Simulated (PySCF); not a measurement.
cis-PdBr2(CNMe)2, C4H6Br2N2Pd (singlet state).
Bonds: Pd1–Br2, Pd1–Br3, Pd1–C4, Pd1–C10, C4–N5, N5–C6, C10–N11, N11–C12. Hydrogens: H7, H8, H9 on C6; H13, H14, H15 on C12.

Theory: PBE0-D3(BJ)/def2-SVP geometry optimisation, gas phase, def2 core potentials past Kr (PySCF).

Task: How far are the bound atoms from Pd1?

Result: 4 atoms: C10 1.929 Å, C4 1.930 Å, Br3 2.447 Å, Br2 2.448 Å. The nearest atom not counted as bound is N11, at 3.09 Å (others tie with it).

Task: List the angles at Pd1.

Result: 
| angle | degrees | distance of the outer atoms (Å) |
| --- | --- | --- |
| Br3–Pd1–C10 | 177.8 | 4.37 |
| Br2–Pd1–C4 | 177.5 | 4.38 |
| C4–Pd1–C10 | 100.0 | 2.96 |
| Br2–Pd1–Br3 | 95.4 | 3.62 |
| Br2–Pd1–C10 | 82.4 | 2.91 |
| Br3–Pd1–C4 | 82.2 | 2.90 |

Task: Describe the arrangement about Pd1 in numbers.

Result: Angles from 82.2° to 177.8°; τ4 = (360° − α − β)/141° = 0.03 with α and β the two widest (0 for a square, 1 for a tetrahedron).

Task: What are the other bond lengths?

Result: C4–N5, C10–N11 1.163 Å; N5–C6, N11–C12 1.406 Å. (A selection.)

Task: Give some angles away from the centre.

Result: Pd1–C4–N5 176.5°, C4–N5–C6 172.2°, Pd1–C10–N11 176.9°.

Task: What are the rotational constants (commonest isotopes, rigid rotor)?

Result: A = 665.1, B = 439.4, C = 265.5 MHz: an asymmetric top.

Point group: near C2v, missed by 0.18 Å at most; the miss may be what the optimiser left on a soft mode (Cs holds within 0.08 Å). Charge 0, singlet. No frequency check.

On one thread, Arm Neoverse V2 (aarch64), shared host, this took 9.7 min and 1.3 GiB of memory at its peak. These figures are those of the optimisation.
